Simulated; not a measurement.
The numbers below are computed, except where a source is named.
Species: Pa+. Configuration: [Rn] 5f2 7s2 (the NIST ground configuration). Code: a radial shooting solver on a logarithmic mesh with Libxc functionals. Model: scalar-relativistic Kohn-Sham, PBEsol, spin-polarised, spherical densities, finite nucleus; open shells are filled with parallel spins first (spin-orbit coupling, left out, can overturn this in heavy ions); Fermi nuclear charge, rms radius 5.6995 fm.

Normalised radial functions P(r) = r R(r), r in bohr:

```
   r/bohr * 6s up, o 6p down, + 5f up (the largest magnitude, 0.962, reaches the edge; | marks zero, & curves that meet)
0.0005507                             &*
0.0007584                             &*
 0.001036                             & *
 0.001427                             & *
 0.001949                             &  *
 0.002684                             &  *
 0.003697                             &  *
  0.00505                             +o  *
 0.006955                             +o *
 0.009578                             + o*
  0.01309                             +* o
  0.01802                            *+   o
  0.02462                         *   +   o
   0.0339                        *    +   o
  0.04669                         *   |+ o
  0.06378                            o*+
  0.08784                        o    |  +  *
    0.121                       o     |     +*
   0.1653                            o*        +
   0.2276                   *         |      o   +
   0.3109                      *      |       o +
   0.4282                          o  | +     *
   0.5896                o  +         |              *
   0.8055         +             o    *|
    1.109     +*                      |           o
    1.515  *     +                    |                       o
    2.087             *+              |                    o
    2.874                     +  *    |          o
    3.926                         +  *|  o
    5.407                            +*o
    7.446                             &
    10.17                             &
```

6s up: eigenvalue -53.457 eV, 5 radial nodes at r = 0.0157, 0.0644, 0.166, 0.365, 0.797 bohr, <r> = 1.51 bohr, 90 % of the charge inside 2.14 bohr. 6p down: eigenvalue -29.107 eV, 4 radial nodes at r = 0.0604, 0.172, 0.397, 0.906 bohr, <r> = 1.86 bohr, 90 % of the charge inside 2.68 bohr. 5f up: eigenvalue -10.012 eV, 1 radial node at r = 0.449 bohr, <r> = 1.54 bohr, 90 % of the charge inside 2.51 bohr.

Run time: the calculation behind this took 0.26 s of wall time on one thread (processor not recorded).
